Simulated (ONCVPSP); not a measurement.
**LDA (Perdew-Wang 92) ONCV dataset for radium, scalar-relativistic all-electron reference.**

```json
{"Element": "Ra (Z = 88)", "Generator": "ONCVPSP 4.0.1", "Type": "optimised norm-conserving Vanderbilt (ONCV)", "Functional": "LDA (Perdew-Wang 92)", "Relativity": "scalar-relativistic", "Frozen core": "[Xe] 4f14 5d10", "Valence charge": "10", "Reference configuration": "6s2 6p6 6d0.5 7s1.5", "Partial waves": "6s+7s: rc 2.90 bohr, ncon 5, nbas 8, qcut 4.1 1/bohr, 2 projectors; 6p: rc 2.80 bohr, ncon 3, nbas 7, qcut 6 1/bohr, 2 projectors, debl 4 Ha; 6d: rc 4.00 bohr, ncon 3, nbas 6, qcut 2.8 1/bohr, 2 projectors, debl 3.5 Ha", "Local potential": "polynomial inside 1.85 bohr (lpopt 5, dvloc0 0 Ha)", "Core correction": "Teter function, fcfact 4.25, rcfact 1.65"}
```

All-electron outer shells of the reference configuration (LDA (PZ), scalar-relativistic, ld1.x):

| shell | level (eV) | outermost node (bohr) | outermost maximum (bohr) |
| --- | --- | --- | --- |
| 5d | -68.98 | 0.46 | 0.88 |
| 6s | -34.92 | 0.86 | 1.51 |
| 6p | -16.46 | 0.98 | 1.84 |
| 7s | -3.34 | 2.00 | 4.05 |
| 6d | -1.33 | 1.22 | 3.07 |

Problem. Estimate the cutoffs (Ha) at which the residual kinetic energy of the hardest occupied pseudo-wave falls to 1 and 0.1 mHa per electron.

Solution. 9.8 Ha and 12 Ha.

Problem. What does a ghost test show?

Solution. No bound ghost flagged; GHOST(+) flagged for s at 31.6 eV, d at 57.3 eV, p at 147.5 eV.

Problem. Which valence shell sets the plane-wave cutoff?

Solution. 6p: 10 Ha for 1 mHa per electron, against 7 Ha for 6s.

Its largest configuration-test error is -161 meV (6s1 6p6 6d0 7s2). 1 of 4 tests not solved or not reliable.

Time and hardware: the ONCVPSP run behind this took 6.2 s of wall time on one thread (processor not recorded).
